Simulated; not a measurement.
Species: neutral mendelevium. Configuration: [Hg] 5f13 6p5.75 7s2 6d0.25 (fractional occupations, a model configuration). All-electron calculation, scalar-relativistic Kohn-Sham, revPBE, spin-polarised, spherical densities, point nucleus; open shells are filled with parallel spins first (spin-orbit coupling, left out, can overturn this in heavy ions). Program: a radial shooting solver on a logarithmic mesh with Libxc functionals.

Normalised radial functions P(r) = r R(r), r in bohr:

r	6p up	7s up
0.002288	0.0114	0.0381
0.002728	0.0149	0.0402
0.003227	0.0191	0.0416
0.003817	0.0245	0.0423
0.004516	0.0314	0.0420
0.005385	0.0403	0.0404
0.00637	0.0508	0.0371
0.007535	0.0635	0.0318
0.008913	0.0785	0.0243
0.01063	0.0966	0.0138
0.01257	0.1156	0.0014
0.01487	0.1354	-0.0130
0.01759	0.1540	-0.0283
0.02098	0.1693	-0.0438
0.02482	0.1760	-0.0555
0.02936	0.1702	-0.0616
0.03473	0.1471	-0.0590
0.04141	0.1000	-0.0446
0.04899	0.0327	-0.0192
0.05795	-0.0515	0.0149
0.06855	-0.1398	0.0510
0.08174	-0.2138	0.0794
0.09669	-0.2399	0.0854
0.1144	-0.1999	0.0623
0.1353	-0.0875	0.0112
0.1613	0.0842	-0.0565
0.1909	0.2448	-0.1071
0.2258	0.3308	-0.1154
0.2671	0.2852	-0.0670
0.3185	0.0878	0.0299
0.3767	-0.1800	0.1239
0.4457	-0.4099	0.1674
0.5272	-0.4855	0.1278
0.6286	-0.3360	0.0053
0.7436	-0.0114	-0.1381
0.8797	0.3803	-0.2417
1.041	0.7141	-0.2575
1.241	0.9096	-0.1668
1.468	0.9260	-0.0018
1.736	0.8089	0.1954
2.054	0.6189	0.3779
2.449	0.4089	0.5152
2.897	0.2424	0.5778
3.427	0.1261	0.5729
4.054	0.0567	0.5092
4.835	0.0204	0.3984
5.719	0.0062	0.2798
6.765	0.0015	0.1753
8.003	0.0003	0.0973
9.543	0.0000	0.0451
11.29	0.0000	0.0182
13.35	0.0000	0.0060
15.8	0.0000	0.0016
18.84	0.0000	0.0003
22.28	0.0000	0.0000

6p up: eigenvalue -26.387 eV, 4 radial nodes at r = 0.0524, 0.149, 0.337, 0.747 bohr, <r> = 1.58 bohr, 90 % of the charge inside 2.30 bohr. 7s up: eigenvalue -4.412 eV, 6 radial nodes at r = 0.0128, 0.0540, 0.139, 0.303, 0.633, 1.47 bohr, <r> = 3.73 bohr, 90 % of the charge inside 5.55 bohr.

Run time: the calculation behind this took 0.62 s of wall time on one thread (processor not recorded).
